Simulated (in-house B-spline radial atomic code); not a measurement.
Radial electron density of Ra5+, [Xe] 4f14 5d10 6s2 6p3. Computed with an all-electron radial atomic-structure program (B-spline basis): scalar-relativistic (X2C) RPBE, spin-polarised, spherical fractional occupations, Fermi nucleus of rms radius 5.7211 fm.

One-electron X2C: radii and densities carry no picture-change correction, so inner-shell <1/r> comes out high (for 1s by about 2 % at Z = 33, 5 % at 54, 10 % at 75, 30 % at 118) and <r> low.

Columns: r (bohr), 4πr²n(r) (electrons per bohr), bar.

```
0.000227    4.878 #
0.000283    6.491 ##
0.000352    8.554 ##
0.000438    11.21 ###
0.000545    14.62 ####
0.000678    18.95 #####
0.000843     24.4 ######
 0.00105    31.25 ########
 0.00131    39.74 ##########
 0.00162    49.54 #############
 0.00202    61.47 ################
 0.00252    75.05 ###################
 0.00313    89.43 #######################
 0.00389      104 ###########################
 0.00485    117.4 ##############################
 0.00603    127.6 #################################
  0.0075    132.6 ##################################
 0.00934    131.3 ##################################
  0.0116    124.4 ################################
  0.0145    114.9 ##############################
   0.018    109.8 ############################
  0.0224    115.2 ##############################
  0.0278    133.2 ##################################
  0.0346    156.9 #########################################
  0.0431    170.5 ############################################
  0.0536    162.4 ##########################################
  0.0667    141.4 ####################################
   0.083    133.8 ###################################
   0.103      150 #######################################
   0.129    161.9 ##########################################
    0.16    137.7 ####################################
   0.199    101.9 ##########################
   0.248    99.61 ##########################
   0.308    113.7 #############################
   0.383    97.57 #########################
   0.477    59.93 ###############
   0.594    38.44 ##########
   0.739    32.93 #########
   0.919    25.41 #######
    1.14    15.41 ####
    1.42    8.704 ##
    1.77    5.106 #
     2.2    2.467 #
    2.74   0.7526 
    3.41   0.1312 
    4.24  0.01117 
    5.28 0.0003691 
    6.57 3.941e-06
```

On this grid the curve has 4 maxima, near 0.0075, 0.0431, 0.129, 0.308 bohr.

The 6p up radial function P(r) = rR(r), positive near the nucleus:

```tsv
r (bohr)	P
0.000438	0.0008881
0.000678	0.0016
0.00105	0.002931
0.00162	0.005426
0.00252	0.01027
0.00389	0.01924
0.00603	0.03573
0.00934	0.0638
0.0145	0.1058
0.0224	0.151
0.0346	0.161
0.0536	0.0671
0.083	-0.1345
0.129	-0.2091
0.199	0.09724
0.308	0.3028
0.477	-0.1974
0.739	-0.4305
1.14	0.3558
1.77	0.8858
2.74	0.4436
4.24	0.05887
6.57	0.001137
```

Time and hardware: the run behind this took 0.28 s (wall time) on one thread (processor not recorded).
